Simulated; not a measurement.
A set of 12 reactions (group exchange), with CCSD(T)/CBS values in kJ/mol:

```tsv
reaction	ΔE
`F[SiH2][AlH][GeH3]` + `OC(O)(O)F` → `[F][AlH][GeH3]` + `OC(O)(O)[SiH2]F`	-193.9
`[CH3][AlH][N]([SiH3])[SiH3]` + `C[SiH2]F` → `[CH3][AlH][CH2][SiH2]F` + `[SiH3]N[SiH3]`	96.3
`B[SiH2]C(B)F` + `BC` → `BBC` + `BC(F)[SiH3]`	-11.9
`[AlH2][O]C[SiH3]` + `OC[SiH2]O` → `OC[SiH](O)[SiH3]` + `C[O][AlH2]`	-11.8
`[SiH3][SiH2][GeH3]` + BH₃ → `B[SiH2][GeH3]` + SiH₄	15.1
`N/C=C/[CH2][AlH2]` + `CBr` → `N/C=C/CBr` + `[CH3][AlH2]`	-0.9
`C=NCO[SiH3]` + `[CH3][SbH2]` → `[CH3][SbH][SiH3]` + `C=NCO`	53.2
`[CH3][In]([Cl])[SeH]` + `C=[N][AlH2]` → `[AlH2]/[N]=C\[SeH]` + `[CH3][InH][Cl]`	128.1
`FCO[SiH2][SeH]` + `C[SiH2]C(F)F` → `C[SiH2][SiH2][SeH]` + `FCOC(F)F`	85.9
`NC[TeH]` + `OC=S` → `OC(=S)[TeH]` + CH₃NH₂	-7.6
`[SiH3][CH2][GeH2][Cl]` + `BF` → `FBC[SiH3]` + `[Cl][GeH3]`	-20.7
`C[SiH2][NH][SnH3]` + `F[SiH](F)F` → `C[SiH2][Si](F)(F)F` + `[NH2][SnH3]`	75.0
```

Isolated molecules relaxed with PBE0-D4/def2-TZVP; ΔE leaves out vibrations. CCSD(T)/CBS adds triple-zeta CCSD(T) − MP2 to the extrapolated MP2 energy (def2 sets, frozen cores). This one scheme is used for every species. Double bonds are as drawn, so ΔE can hold a change between cis and trans. DFT in def2-TZVPP. B3LYP here is the variant with VWN-RPA as its local correlation; programs differ in this. Elements past krypton have def2 core potentials. For Br, Ge, In, Sb, Se, Sn, Te outer-core shells are correlated without core-valence functions, which leaves a few kJ/mol of doubt a bond. Scalar relativity is left out up to krypton. Each species was taken in one conformer, which may not be the lowest. Close contacts that the SMILES don't draw, and that count in the energies: F···B 1.87 Å in `B[SiH2]C(B)F`.

(1) Give the mean, mean absolute and largest difference (level minus CCSD(T)/CBS, kJ/mol) for: PBE-D4, r2SCAN-D4, PBE0-D4, B3LYP-D4, ωB97X-V, ωB97M-V, r2SCAN, B3LYP, HF/def2-TZVPP, SCS-MP2/def2-TZVPP, CCSD(T)/def2-TZVPP, MP2/def2-QZVPP, SCS-MP2/def2-QZVPP, HF/CBS(def2). (Estimate.)

The largest T1 diagnostic in the set is 0.018, for `OC=S` (customary mark 0.02).

CCSD(T)/CBS is a level of theory with its own doubt, and the functionals carry their triple-zeta basis error, so these figures describe this set and don't rank the functionals.

## Answers

(1) The program gave:
```json
{"level": "PBE-D4", "mean": "-7.7", "mean absolute": "13.2", "largest": "-30.9"}
{"level": "r2SCAN-D4", "mean": "-3.8", "mean absolute": "7.8", "largest": "-15.8"}
{"level": "PBE0-D4", "mean": "-4.5", "mean absolute": "10.2", "largest": "27.5"}
{"level": "B3LYP-D4", "mean": "-3.1", "mean absolute": "4.9", "largest": "-12.9"}
{"level": "ωB97X-V", "mean": "-0.9", "mean absolute": "5.5", "largest": "14.8"}
{"level": "ωB97M-V", "mean": "0.3", "mean absolute": "4.1", "largest": "-7.7"}
{"level": "r2SCAN", "mean": "-4.1", "mean absolute": "8.0", "largest": "15.9"}
{"level": "B3LYP", "mean": "-4.9", "mean absolute": "7.8", "largest": "-15.5"}
{"level": "HF/def2-TZVPP", "mean": "2.0", "mean absolute": "12.8", "largest": "-37.4"}
{"level": "SCS-MP2/def2-TZVPP", "mean": "1.9", "mean absolute": "3.8", "largest": "10.2"}
{"level": "CCSD(T)/def2-TZVPP", "mean": "0.4", "mean absolute": "3.2", "largest": "8.9"}
{"level": "MP2/def2-QZVPP", "mean": "1.3", "mean absolute": "4.9", "largest": "-14.2"}
{"level": "SCS-MP2/def2-QZVPP", "mean": "1.5", "mean absolute": "4.7", "largest": "-10.5"}
{"level": "HF/CBS(def2)", "mean": "2.1", "mean absolute": "13.1", "largest": "-38.2"}
```

Wall times of runs on species here (4 to 15 atoms): PBE-D4/def2-TZVPP single point (48 runs), 0.4 to 4.2 s each on 2 to 4 threads, plus one NVIDIA H100 GPU for one of the runs; B3LYP-D4/def2-TZVPP single point (48 runs), 0.45 to 8 s each on 2 to 4 threads, plus one NVIDIA H100 GPU for one of the runs; B97M-V/def2-TZVPP single point (36 runs), 1.1 to 16 s each on 2 to 4 threads; CCSD(T)/def2-QZVPP single point (7 runs), 4.6 s to 6.2 min each on 2 threads, plus one NVIDIA H100 GPU for 2 of the runs; PBE0-D4/def2-TZVP relaxation (48 runs), 1.9 to 81 s each on 2 to 4 threads, plus one NVIDIA H100 GPU for one of the runs; CCSD(T)/def2-TZVPP single point (48 runs), 0.8 s to 9.1 min each on 2 to 4 threads, plus one NVIDIA H100 GPU for 4 of the runs. They ran on various AMD EPYC, Arm Neoverse and Intel Xeon processors (where recorded). Some hosts and some GPUs were shared, so the times are rough. The program was a development build.
